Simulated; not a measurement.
Reaction (formal exchange of groups at a C–C bond): `C=COCCCC` + `CCCCCO` → `CCCCCCCCO` + `C=COC`

Computed with an electronic-structure code on PBE0-D4/def2-TZVP structures; ΔE is electronic, products minus reactants. CBS: MP2 limit from def2 TZ/QZ plus the TZ coupled-cluster correction, frozen cores. Functionals use def2-TZVPP. B3LYP here is the variant with VWN-RPA as its local correlation; programs differ in this. Each species was taken in one conformer, which may not be the lowest.

| level | ΔE (kcal/mol) | difference from CCSD(T)/CBS |
| --- | --- | --- |
| PBE-D4 | 3.3 | 0.2 |
| r2SCAN-D4 | 3.5 | 0.4 |
| ωB97X-V | 3.3 | 0.2 |
| ωB97M-V | 3.3 | 0.2 |
| PBE | 3.3 | 0.2 |
| r2SCAN | 3.6 | 0.5 |
| PBE0 | 3.3 | 0.2 |
| B3LYP | 3.4 | 0.3 |
| MP2/def2-TZVPP | 3.2 | 0.1 |
| SCS-MP2/def2-TZVPP | 3.1 | 0.0 |
| CCSD/def2-TZVPP | 3.2 | 0.1 |
| HF/def2-QZVPP | 3.3 | 0.2 |
| MP2/def2-QZVPP | 3.1 | 0.0 |
| SCS-MP2/def2-QZVPP | 3.0 | -0.1 |
| MP2/CBS(def2) | 3.1 | 0.0 |
| CCSD/CBS(def2) | 3.1 | 0.0 |
| CCSD(T)/CBS | 3.1 | 0 |

Largest T1 diagnostic among the species: 0.012.

CCSD(T)/CBS has its own doubt, a few kJ/mol and more with outer-core shells, so smaller differences from it don't rank the levels.

Wall-clock times of runs on species here (10 to 27 atoms): PBE-D4/def2-TZVPP single point (4 runs), 2.8 to 12 s each on 2 to 5 threads, plus one NVIDIA H100 GPU for 3 of the runs; PBE0-D4/def2-TZVP vibrational analysis, 2.3 min on 2 threads. The processor was AMD EPYC 7R13 (where recorded). Some hosts and some GPUs were shared, so the times are rough. The program was a development build.
